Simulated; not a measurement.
P V, 11 electrons, occupied as [He] 2s2 2p5 3s2 (not the ground configuration).

All-electron calculation, Dirac Kohn-Sham, LDA (Slater exchange, Perdew-Wang correlation), spin-unpolarised, spherical densities, point nucleus; open shells are shared between the two j in proportion to 2j + 1. Program: a radial shooting solver on a logarithmic mesh with Libxc functionals.

Energy parts (hartree):
| part | energy |
|---|---|
| total | -331.89314 |
| kinetic | 332.96370 |
| electron-nucleus | -763.62765 |
| Hartree | 118.23864 |
| exchange-correlation | -19.46783 |

Orbitals (lengths in bohr, moments of r in powers of bohr; r(max) is where P^2 peaks; r(90%) holds 90 % of the orbital's charge):
\begin{tabular}{lrrrrrrr}
orbital & occ. & eigenvalue (hartree) & r(max) & r(90%) & <r^2> & <r^4> & small-component weight \\ \hline
1s1/2 & 2 & -79.69464 & 0.06783 & 0.185 & 0.01451 & 0.0005436 & 2.82e-03 \\
2s1/2 & 2 & -9.20852 & 0.4135 & 0.792 & 0.3050 & 0.1670 & 4.41e-04 \\
2p1/2 & 1.66667 & -7.51169 & 0.3435 & 0.768 & 0.2665 & 0.1504 & 4.23e-04 \\
2p3/2 & 3.33333 & -7.47502 & 0.3451 & 0.771 & 0.2686 & 0.1526 & 4.21e-04 \\
3s1/2 & 2 & -2.34428 & 1.359 & 2.23 & 2.616 & 10.41 & 9.76e-05 \\
\end{tabular}

The highest occupied level is 3s1/2 at -63.791 eV. Summed over all electrons, <r^2> = 7.212 bohr^2, which gives a Langevin (diamagnetic) susceptibility term of -5.71 x 10^-6 cm^3/mol.

The run behind this took 0.07 s of wall time on one thread (processor not recorded).
